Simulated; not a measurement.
Reactions of `COCCN`.

Computed with an electronic-structure code on PBE0-D4/def2-TZVP structures; ΔE is electronic, products minus reactants. CCSD(T)/CBS is the MP2 limit (def2-TZVPP, def2-QZVPP) plus CCSD(T) − MP2 in def2-TZVPP, frozen cores. This one scheme is used for every species, atoms too. For atomizations the MP2-based limit and the directly extrapolated one differ by several kJ/mol either way, and by 10 to 25 for some Ge, Se and Sn compounds, so smaller differences from it don't rank the levels. DFT in def2-TZVPP. Open shells (•) are unrestricted, without spin–orbit coupling. Spin–orbit coupling would lower the free atoms: a little for C, O. def2 core potentials past Kr. Bonds to Zr are less sure, by a few kJ/mol each and by 10 to 20 or more in all where they break to atoms, as the def2 sets lack core-valence functions. One conformer a species, not always the lowest.

```json
{"reaction": "`COCCN` + `C#[C][Zr]([OH])([OH])[F]` → `C#[C][Zr]([OH])([F])[O]C` + `NCCO`", "CCSD(T)/CBS(def2) (kcal/mol)": "-0.2"}
{"reaction": "`COCCN` → `[CH2]N`• + `[CH2]OC`•", "CCSD(T)/CBS(def2) (kcal/mol)": "?"}
{"reaction": "`COCCN` + `CBO` → `CBOCN` + dimethyl ether", "CCSD(T)/CBS(def2) (kcal/mol)": "?"}
{"reaction": "`COCCN` + `[BH2][AlH][OH]` → `[BH2][AlH][O]C` + `NCCO`", "CCSD(T)/CBS(def2) (kcal/mol)": "4.4"}
{"reaction": "`COCCN` → 3 C• + 9 H• + N• + O•", "CCSD(T)/CBS(def2) (kcal/mol)": "1261.1"}
{"reaction": "`COCCN` + H₂ → `CCOC` + NH₃", "CCSD(T)/CBS(def2) (kcal/mol)": "-23.6"}
{"reaction": "`COCCN` → `CCOCN`", "CCSD(T)/CBS(def2) (kcal/mol)": "-8.4"}
{"reaction": "`COCCN` → `[CH2]` (triplet) + `COCN`", "CCSD(T)/CBS(def2) (kcal/mol)": "99.1"}
```

(1) Fill in the missing values. (An estimate is asked.)

Largest T1 diagnostic: 0.017, for `C#[C][Zr]([OH])([OH])[F]`.

Results:

(1) The program gave: `COCCN` → `[CH2]N`• + `[CH2]OC`•: +84.8 kcal/mol; `COCCN` + `CBO` → `CBOCN` + dimethyl ether: +9.8 kcal/mol.

Wall-clock times of runs on species here (2 to 14 atoms): PBE0-D4/def2-TZVPP single point (17 runs), 0.05 to 7.5 s each on 2 to 4 threads, plus one NVIDIA H100 GPU for one of the runs; PBE0-D4/def2-TZVP vibrational analysis (14 runs), 0.15 s to 5.2 min each on 2 to 4 threads, plus one NVIDIA H100 GPU for one of the runs. They ran on various AMD EPYC and Arm Neoverse processors (where recorded). Some hosts and some GPUs were shared with other jobs. The program was a development build.
